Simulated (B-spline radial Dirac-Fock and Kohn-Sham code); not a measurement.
# Diagram lines of No¹²⁺

System: the No¹²⁺ ion in the configuration 1s2 2s2 2p6 3s2 3p6 3d10 4s2 4p6 4d10 4f14 5s2 5p6 5d10 5f4 6s2 6p6 (tabulated as the ground configuration, which this calculation does not bear out).

Method: ΔSCF Dirac-Fock with Breit, self-energy and vacuum polarisation, finite nucleus, configuration average. Computed with a radial B-spline solver. A line energy is the difference of two single-hole energies; the list is a selection of electric-dipole transitions between resolved j subshells. No correlation.

```tsv
line	energy (eV)	wavelength (Å)
K-N3	147720.4	0.083932
K-N2	147297.8	0.084172
K-M3	143477.9	0.086413
K-M2	141951.3	0.087343
K-L3	127343.7	0.097362
K-L2	120939.5	0.10252
L1-O3	28949.0	0.42829
L2-O4	28110.1	0.44107
L1-N3	27757.0	0.44668
L1-N2	27334.4	0.45358
L2-N4	27106.0	0.45741
L2-N1	26150.2	0.47412
```
